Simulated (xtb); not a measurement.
xtb input (GFN1-xTB):

```bash
xtb mol.xyz --gfn 1 --opt tight --chrg 1 --uhf 0
```
mol.xyz:
```
4

Te    -0.06610648     0.11224322     0.29641934
F     -1.18677056    -1.05984151    -0.54447816
F      0.10753390     1.24286059    -1.12777608
F      1.46118522    -0.83153545    -0.04039083
```

Output:

```
           -------------------------------------------------
          |                Calculation Setup                |
           -------------------------------------------------

           -------------------------------------------------
          |                 G F N 1 - x T B                 |
           -------------------------------------------------

        Reference                      10.1021/acs.jctc.7b00118
      * Hamiltonian:
        H0-scaling (s, p, d)           1.850000    2.250000    2.000000
        zeta-weighting                 0.000000
      * Dispersion:
        s8                             2.400000
        a1                             0.630000
        a2                             5.000000
        s9                             0.000000
      * Repulsion:
        kExp                           1.500000
        rExp                           1.000000
      * Coulomb:
        alpha                          2.000000
        third order                    atomic
        anisotropic                    false
      * Halogen bond correction:
        rad-scale                      1.300000
        damping                        0.440000

          ...................................................
          :                      SETUP                      :
          :.................................................:
          :  # basis functions                  22          :
          :  # atomic orbitals                  21          :
          :  # shells                            9          :
          :  # electrons                        26          :
          :  # halogen bonds                     0          :
          :  max. iterations                   250          :
          :  Hamiltonian                  GFN1-xTB          :
          :  restarted?                      false          :
          :  GBSA solvation                  false          :
          :  PC potential                    false          :
          :  electronic temp.          300.0000000     K    :
          :  accuracy                    1.0000000          :
          :  -> integral cutoff          0.2500000E+02      :
          :  -> integral neglect         0.1000000E-07      :
          :  -> SCF convergence          0.1000000E-05 Eh   :
          :  -> wf. convergence          0.2000000E-04 e    :
          :  Broyden damping             0.4000000          :
          :  net charge                          1          :
          :  unpaired electrons                  0          :
          ...................................................

 iter      E             dE          RMSdq      gap      omega  full diag
   1    -18.5693727 -0.185694E+02  0.612E+00    5.15       0.0  T
   2    -18.5669529  0.241980E-02  0.309E+00    4.90       1.0  T
   3    -18.5185630  0.483898E-01  0.316E+00    5.63       1.0  T
   4    -18.5710575 -0.524945E-01  0.111E-01    5.07       1.0  T
   5    -18.5711457 -0.881746E-04  0.292E-02    5.06       1.7  T
   6    -18.5711489 -0.326858E-05  0.468E-03    5.05      10.7  T
   7    -18.5711491 -0.163535E-06  0.161E-04    5.05     310.6  T
[...]
 molecular gradient             ...        0 min,  0.001 sec ( 47.003%)
 printout                       ...        0 min,  0.000 sec (  2.443%)

         :::::::::::::::::::::::::::::::::::::::::::::::::::::
         ::                     SUMMARY                     ::
         :::::::::::::::::::::::::::::::::::::::::::::::::::::
         :: total energy             -18.559432903337 Eh    ::
         :: gradient norm              0.000271251143 Eh/a0 ::
         :: HOMO-LUMO gap              4.902769869828 eV    ::
         ::.................................................::
         :: SCC energy               -18.569316357191 Eh    ::
         :: -> electrostatic           0.250912257472 Eh    ::
         :: repulsion energy           0.010634001224 Eh    ::
         :: dispersion energy         -0.000750547370 Eh    ::
         :: halogen bond corr.         0.000000000000 Eh    ::
         :: add. restraining           0.000000000000 Eh    ::
         :: total charge               1.000000000000 e     ::
         :::::::::::::::::::::::::::::::::::::::::::::::::::::

           -------------------------------------------------
          |                Property Printout                |
           -------------------------------------------------

    * Orbital Energies and Occupations

         #    Occupation            Energy/Eh            Energy/eV
      -------------------------------------------------------------
         1        2.0000           -1.6273727             -44.2831
         2        2.0000           -1.2126182             -32.9970
         3        2.0000           -1.2126182             -32.9970
         4        2.0000           -1.1810106             -32.1369
         5        2.0000           -0.9552785             -25.9945
         6        2.0000           -0.9552785             -25.9945
         7        2.0000           -0.9454390             -25.7267
         8        2.0000           -0.9086893             -24.7267
         9        2.0000           -0.9086893             -24.7267
        10        2.0000           -0.8972956             -24.4167
        11        2.0000           -0.8972855             -24.4164
        12        2.0000           -0.8972855             -24.4164
        13        2.0000           -0.8818054             -23.9951 (HOMO)
        14                         -0.7016319             -19.0924 (LUMO)
        15                         -0.7016319             -19.0924
        16                         -0.6091006             -16.5745
        17                         -0.3628533              -9.8737
        18                         -0.3500752              -9.5260
        19                         -0.3500752              -9.5260
        20                          0.0530600               1.4438
        21                          0.0530600               1.4438
      -------------------------------------------------------------
                  HL-Gap            0.1801735 Eh            4.9028 eV
             Fermi-level           -0.7917187 Eh          -21.5438 eV

  Mulliken/CM5 charges         n(s)   n(p)   n(d)
     1Te    0.95696  1.09699   1.980  2.511  0.553
     2F     0.01435 -0.03233   1.811  5.175  0.000
     3F     0.01435 -0.03233   1.811  5.175  0.000
     4F     0.01435 -0.03233   1.811  5.175  0.000

Wiberg/Mayer (AO) data.
largest (>0.10) Wiberg bond orders for each atom

 ---------------------------------------------------------------------------
     #   Z sym  total        # sym  WBO       # sym  WBO       # sym  WBO
 ---------------------------------------------------------------------------
     1  52 Te   3.915 --     3 F    1.305     4 F    1.305     2 F    1.305
     2   9 F    1.484 --     1 Te   1.305
     3   9 F    1.484 --     1 Te   1.305
     4   9 F    1.484 --     1 Te   1.305
 ---------------------------------------------------------------------------

Topologies differ in total number of bonds
Note: The following floating-point exceptions are signalling: IEEE_UNDERFLOW_FLAG IEEE_DENORMAL
normal termination of xtb
Writing topology from bond orders to xtbtopo.mol

 dipole moment from electron density (au)
     X       Y       Z
  -0.2637   0.4477   1.1823  total (Debye):    3.283

           -------------------------------------------------
          |                Geometry Summary                 |
           -------------------------------------------------

      molecular mass/u    :      184.5983360
   center of mass at/Å    :       -0.0070002       0.0118857       0.0313886
  moments of inertia/u·Å² :        0.1075950E+03   0.1075950E+03   0.1434523E+03
rotational constants/cm⁻¹ :        0.1566767E+00   0.1566767E+00   0.1175138E+00

 * 3 selected distances

     #   Z          #   Z                                           value/Å
     1  52 Te       2   9 F                                       1.8513096 (max)
     1  52 Te       3   9 F                                       1.8513096 (min)
     1  52 Te       4   9 F                                       1.8513096

 * 1 distinct bonds (by element types)

   Z      Z             #   av. dist./Å        max./Å        min./Å
   9 F   52 Te          3     1.8513096     1.8513096     1.8513096

optimized geometry written to: xtbopt.xyz

           -------------------------------------------------
          | TOTAL ENERGY              -18.559432903337 Eh   |
          | GRADIENT NORM               0.000271251143 Eh/α |
          | HOMO-LUMO GAP               4.902769869828 eV   |
           -------------------------------------------------

------------------------------------------------------------------------
------------------------------------------------------------------------
 total:
 SCF:
 ANC optimizer:
```
